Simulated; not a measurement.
Md0.5+, 100.5 electrons, occupied as [Xe] 4f14 5d10 5f13 6s1.5 6p6 7s2 (fractional occupations, a model configuration). Method: Dirac Kohn-Sham, LDA (Slater exchange, Perdew-Wang correlation), spin-unpolarised, spherical densities, finite nucleus; open shells are shared between the two j in proportion to 2j + 1; Fermi nuclear charge, rms radius 5.89 fm (estimated from 0.836 A^(1/3) + 0.57 fm); computed with a radial shooting solver on a logarithmic mesh with Libxc functionals. Some entries of the table are withheld. Estimate them.

orbital,occ.,eigenvalue (hartree),<r> (bohr),<1/r> (bohr^-1)
1s1/2,2,-5353.152,0.01182,146.2
2s1/2,2,-1037.356,0.04868,(1)
2p1/2,2,-1005.582,0.03878,37.97
2p3/2,4,-779.5043,0.05032,25.41
3s1/2,2,-269.4673,0.1274,13.60
3p1/2,2,(2),0.1189,13.54
3p3/2,4,(3),0.1395,10.20
3d3/2,4,-177.4426,0.1196,10.11
3d5/2,6,-167.2652,0.1255,9.508
4s1/2,2,-72.26578,0.2747,5.837
4p1/2,2,-65.23578,0.2713,5.737
4p3/2,4,-50.68149,0.3106,4.589
4d3/2,4,-39.55056,0.3038,4.420
4d5/2,6,-36.98103,0.3150,4.207
4f5/2,6,-22.29629,0.2971,3.973
4f7/2,8,-21.57805,0.3024,3.893
5s1/2,2,-16.80874,0.5564,2.661
5p1/2,2,-13.87048,(4),(5)
5p3/2,4,-10.04492,(6),(7)
5d3/2,4,-5.73980,0.7139,1.888
5d5/2,6,-5.17658,0.7421,1.800
6s1/2,1.5,-2.48169,1.228,1.102
6p1/2,2,-1.59975,1.365,0.9787
6p3/2,4,-1.01279,1.652,0.7822
5f5/2,5.57143,-0.46331,1.053,(8)
5f7/2,7.42857,-0.38308,1.095,(9)
7s1/2,2,-0.28328,3.455,0.3627

Answer. 
(1) 2s1/2 <1/r> (bohr^-1): 37.86
(2) 3p1/2 eigenvalue (hartree): -254.4862
(3) 3p3/2 eigenvalue (hartree): -201.1426
(4) 5p1/2 <r> (bohr): 0.5720
(5) 5p1/2 <1/r> (bohr^-1): 2.552
(6) 5p3/2 <r> (bohr): 0.6546
(7) 5p3/2 <1/r> (bohr^-1): 2.107
(8) 5f5/2 <1/r> (bohr^-1): 1.277
(9) 5f7/2 <1/r> (bohr^-1): 1.233

Timing: the calculation behind this took 0.21 s (wall time) on one thread (processor not recorded).
